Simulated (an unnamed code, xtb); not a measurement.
Ranking isomers of C5H4BNO

6 gas-phase structures of C5H4BNO, from a drawn sample of its isomers (lower ones may exist). Each was relaxed with GFN2-xTB:

A. `Bc1cnc(C#C)o1`, a singlet
B. `Bc1ncc(C#C)o1`, a singlet
C. `Bc1ocnc1C#C`, a singlet
D. `Bc1ncoc1C#C`, a singlet
E. `Bc1nc(C#C)co1`, a singlet
F. `Bc1coc(C#C)n1`, a singlet

Estimate their order in r2SCAN-D4/def2-SVP energy at these geometries, lowest first.

Calculated order at r2SCAN-D4/def2-SVP: C (0.0), A (3.8), B (11.4), D (15.9), E (18.9), F (24.9) kJ/mol. Less than 1 kcal/mol parts C and A; D and E, so the order within those pairs means little.

Energies above the lowest of each column, in kJ/mol; the last columns are at B3LYP/def2-SVP geometries:

```
structure  GFN2-xTB  HF/STO-3G  r2SCAN-D4/def2-SVP  B3LYP/def2-SVP  CCSD(T)/def2-SVP + ΔMP2/def2-TZVPP
        C       0.0        0.0                 0.0             0.0                                 0.0
        A       2.8        2.4                 3.8             2.5                                 5.1
        B       9.2        7.7                11.4            11.1                                15.6
        D      13.4        9.7                15.9            14.7                                12.8
        E      15.1        7.9                18.9            17.0                                18.5
        F      20.7       11.7                24.9            21.3                                19.4
```

Every level run on C puts it lowest or level with the lowest. CCSD(T)/def2-SVP + ΔMP2/def2-TZVPP orders those it was run on as C (0.0), A (5.1), D (12.8), B (15.6), E (18.5), F (19.4) kJ/mol. Less than 1 kcal/mol parts D and B; B and E; E and F, so the order within those pairs means little. Flexible structures stand in one conformer each, not always the lowest. ΔMP2 is the change of the MP2 energy from the smaller to the larger basis.

Over these structures GFN2-xTB departs from r2SCAN-D4/def2-SVP by 1.2 kJ/mol on average once a common shift is removed. The r2SCAN-D4/def2-SVP energy: about 2.4 s on a shared host (unnamed code).

Hardware used for the timed runs behind this: 2 threads of Arm Neoverse V2. The machines were shared, and the unnamed code was a development build.
